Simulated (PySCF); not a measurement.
Species: m-diethylbenzene, C10H14.
Cartesian coordinates in Å at the PBE0-D3(BJ)/def2-SVP level; atoms count from 1:
```xyz
24
C10H14 angstrom
C     -3.4061   -0.5089   -0.7024
C     -2.5139   -0.7549    0.5116
C     -1.2427    0.0512    0.4678
C     -1.1835    1.3349    1.0214
C     -0.0197    2.0941    0.9255
C      1.1004    1.5803    0.2760
C      1.0717    0.2997   -0.2866
C      2.2945   -0.2884   -0.9395
C      3.1481   -1.0975    0.0337
C     -0.1070   -0.4454   -0.1793
H     -2.8812   -0.7649   -1.6356
H     -4.3260   -1.1118   -0.6524
H     -3.6965    0.5509   -0.7697
H     -2.2649   -1.8268    0.5742
H     -3.0693   -0.5113    1.4319
H     -2.0606    1.7418    1.5328
H      0.0152    3.0957    1.3617
H      2.0123    2.1798    0.2029
H      1.9872   -0.9306   -1.7811
H      2.9009    0.5228   -1.3740
H      4.0329   -1.5214   -0.4661
H      2.5713   -1.9289    0.4674
H      3.4960   -0.4695    0.8682
H     -0.1423   -1.4491   -0.6167
```

The calculation used TDDFT PBE0/def2-SVPD, vertical, gas phase, core orbitals frozen in the response in PySCF 2.14.0, density-fitted response routines.

| state | E (eV) | E (kJ/mol) | λ (nm) | f | symmetry | main configurations (H = HOMO, L = LUMO) |
| --- | --- | --- | --- | --- | --- | --- |
| S1 | 5.29 | 511 | 234.2 | 0.0026 | B | H→L (57%), H-1→L+1 (41%) |
| S2 | 5.92 | 571 | 209.5 | 0.018 | A | H→L+1 (60%), H-1→L (38%) |
| S3 | 6.57 | 634 | 188.7 | 0.115 | A | H→L+2 (64%), H-1→L (21%), H→L+1 (12%) |
| S4 | 6.62 | 639 | 187.2 | 0.566 | B | H-1→L+1 (44%), H→L (27%), H-1→L+2 (23%) |
| S5 | 6.78 | 654 | 182.9 | 0.317 | A | H-1→L (36%), H→L+2 (32%), H→L+1 (24%) |
| S6 | 6.88 | 663 | 180.3 | 0.246 | B | H-1→L+2 (72%), H→L (10%), H-1→L+1 (8%) |
| S7 | 7.11 | 686 | 174.3 | 0.028 | B | H→L+3 (87%) |
| S8 | 7.19 | 694 | 172.3 | 0.0038 | A | H→L+4 (92%) |
| S9 | 7.32 | 706 | 169.3 | 0.0082 | A | H-1→L+3 (94%) |
| S10 | 7.34 | 708 | 168.9 | 0.021 | B | H-1→L+4 (95%) |

Triplets, Tamm–Dancoff:

```tsv
state	E (eV)	λ (nm)	main configurations (H = HOMO, L = LUMO)
T1	3.99	310.7	H→L+1 (52%), H-1→L (42%)
T2	4.59	270.0	H→L (77%), H-1→L+1 (20%)
T3	4.64	267.2	H-1→L (55%), H→L+1 (43%)
T4	5.04	245.8	H-1→L+1 (77%), H→L (21%)
```

The lowest singlet lies at 5.29 eV (234 nm, ultraviolet) and is very weak; its leading configuration is HOMO→LUMO (57%). The strongest level in the table is S4 at 6.62 eV (187 nm, f = 0.566). Löwdin shares by element: HOMO carbon 73% or more (atoms not listed hold the other 27%); LUMO carbon 64% or more (atoms not listed hold the other 36%). Weighted by f, the mean energy of these states is 6.72 eV. Orbital energies (eV): HOMO-3 -9.16, HOMO-2 -9.11, HOMO-1 -7.02, HOMO -6.82, LUMO -0.15, LUMO+1 -0.11, LUMO+2 0.80. The oscillator strengths of these states sum to 1.325; summed over the whole spectrum of an exact calculation they would give the number of electrons, 74 (Thomas–Reiche–Kuhn). All these states lie below the vertical ionisation energy of 8.49 eV (ΔSCF). Symmetry labels in C2 follow from the direction of the transition dipole and are given only for states with f of 0.002 or more. Singlets were solved by full linear response, triplets in the Tamm–Dancoff approximation.

One conformer stands for the species.

Time and hardware: the TDDFT PBE0/def2-SVPD run behind this (24 atoms in its input) took 5.4 min of wall time on one thread (processor not recorded).
